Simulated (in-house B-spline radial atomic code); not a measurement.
Ionisation energies along the 104-electron series, configuration [Rn] 5f14 6d4, as differences of self-consistent energies. NIST's values go from ground level to ground level; the uncertainty of those that are theory runs from under 0.1 % in few-electron ions to several per cent in heavy many-electron ones. Computed with a radial B-spline atomic code at the basis-set limit: non-relativistic Hartree-Fock, average of the configuration, point nuclei.

For ions that NIST doesn't list, the configuration is carried over from the isoelectronic series.

This level leaves out relativity, spin-orbit splitting included, which matters for heavy ions.

```json
{"ion": "Bh3+", "configuration after": "[Rn] 5f14 6d3", "ionisation energy (eV)": "37.08", "IE/(q+1)² (eV)": "2.3176", "-ε less Coulomb ΔSCF (eV)": "0.62968", "tabulated value (eV)": "37.3", "computed minus tabulated (eV)": "-0.22"}
{"ion": "Hs4+", "configuration after": "[Rn] 5f14 6d3", "ionisation energy (eV)": "?", "IE/(q+1)² (eV)": "?", "-ε less Coulomb ΔSCF (eV)": "?", "tabulated value (eV)": "?", "computed minus tabulated (eV)": "?"}
{"ion": "Mt5+", "configuration after": "[Rn] 5f14 6d3", "ionisation energy (eV)": "66.81", "IE/(q+1)² (eV)": "1.8559", "-ε less Coulomb ΔSCF (eV)": "0.59119", "tabulated value (eV)": "-", "computed minus tabulated (eV)": "-"}
{"ion": "Ds6+", "configuration after": "[Rn] 5f14 6d3", "ionisation energy (eV)": "83.40", "IE/(q+1)² (eV)": "1.7021", "-ε less Coulomb ΔSCF (eV)": "0.5806", "tabulated value (eV)": "-", "computed minus tabulated (eV)": "-"}
{"ion": "Rg7+", "configuration after": "[Rn] 5f14 6d3", "ionisation energy (eV)": "101.06", "IE/(q+1)² (eV)": "1.5791", "-ε less Coulomb ΔSCF (eV)": "0.57288", "tabulated value (eV)": "-", "computed minus tabulated (eV)": "-"}
{"ion": "Cn8+", "configuration after": "[Rn] 5f14 6d3", "ionisation energy (eV)": "?", "IE/(q+1)² (eV)": "?", "-ε less Coulomb ΔSCF (eV)": "?", "tabulated value (eV)": "-", "computed minus tabulated (eV)": "-"}
{"ion": "Fl10+", "configuration after": "[Rn] 5f14 6d3", "ionisation energy (eV)": "?", "IE/(q+1)² (eV)": "?", "-ε less Coulomb ΔSCF (eV)": "?", "tabulated value (eV)": "-", "computed minus tabulated (eV)": "-"}
{"ion": "Mc11+", "configuration after": "[Rn] 5f14 6d3", "ionisation energy (eV)": "181.64", "IE/(q+1)² (eV)": "1.2614", "-ε less Coulomb ΔSCF (eV)": "0.55696", "tabulated value (eV)": "-", "computed minus tabulated (eV)": "-"}
{"ion": "Lv12+", "configuration after": "[Rn] 5f14 6d3", "ionisation energy (eV)": "204.15", "IE/(q+1)² (eV)": "1.208", "-ε less Coulomb ΔSCF (eV)": "0.55512", "tabulated value (eV)": "-", "computed minus tabulated (eV)": "-"}
{"ion": "Ts13+", "configuration after": "[Rn] 5f14 6d3", "ionisation energy (eV)": "227.57", "IE/(q+1)² (eV)": "1.161", "-ε less Coulomb ΔSCF (eV)": "0.55379", "tabulated value (eV)": "-", "computed minus tabulated (eV)": "-"}
{"ion": "Og14+", "configuration after": "[Rn] 5f14 6d3", "ionisation energy (eV)": "251.88", "IE/(q+1)² (eV)": "1.1195", "-ε less Coulomb ΔSCF (eV)": "0.55289", "tabulated value (eV)": "-", "computed minus tabulated (eV)": "-"}
```

Question: Fill in the row of Hs4+.

Answer: ionisation energy (eV): 51.34; IE/(q+1)² (eV): 2.0537; -ε less Coulomb ΔSCF (eV): 0.60636; tabulated value (eV): 51.2; computed minus tabulated (eV): 0.14.

Question: Fill in the row of Cn8+.

Answer: ionisation energy (eV): 119.75; IE/(q+1)² (eV): 1.4783; -ε less Coulomb ΔSCF (eV): 0.56712.

Question: Fill in the row of Fl10+.

Answer: ionisation energy (eV): 160.06; IE/(q+1)² (eV): 1.3228; -ε less Coulomb ΔSCF (eV): 0.55945.

Cost: 22 timed runs behind this needed 0.09 to 0.34 s of wall time each (median 0.15 s), on one thread (processor not recorded).
